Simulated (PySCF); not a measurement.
Rn⁴⁴⁺: ionisation energy

Rn⁴⁴⁺ [Kr] 4d6 [4d3/2^4 4d5/2^2, M_J = 4] → Rn⁴⁵⁺ [Kr] 4d5 [4d3/2^4 4d5/2^1, M_J = 5/2], as a difference of total energies. All numbers are calculated (PySCF 2.14, the two-component X2C-1e Hamiltonian, in an uncontracted even-tempered set (16 s from 5.8 bohr⁻², ratio 2.8; 14 p from 7.5 bohr⁻², ratio 2.8; 9 d from 7.5 bohr⁻², ratio 2.8; 3 f from 31 bohr⁻², ratio 3)). Correlated levels: [Ar] 3d10 frozen; the 90 highest virtual spinors dropped. "Screened" scales the spin-orbit matrix elements by Boettger's factors to mimic the two-electron term; Breit and QED terms are absent.

```json
{"method": "GHF (spin-free)", "ionisation energy (eV)": "2300.4"}
{"method": "GMP2 (spin-free)", "ionisation energy (eV)": "2300.8"}
{"method": "GHF (screened spin-orbit)", "ionisation energy (eV)": "2292.9"}
{"method": "GMP2 (screened spin-orbit)", "ionisation energy (eV)": "2292.6"}
```

Breit and QED terms and the two-electron picture change are absent.

The spin-free rows relax to the high-spin LS determinant and lack the spin-orbit shift.

The labels give the starting determinants; with spin-orbit coupling the two ends relaxed to ⟨J²⟩ = 20.00, ⟨L²⟩ = 13.22, ⟨S²⟩ = 2.93 and ⟨J²⟩ = 8.75, ⟨L²⟩ = 6.70, ⟨S²⟩ = 2.83.

For comparison: 2293 ± 4 eV (theoretical estimate listed by NIST; NIST Atomic Spectra Database, ionization energies).
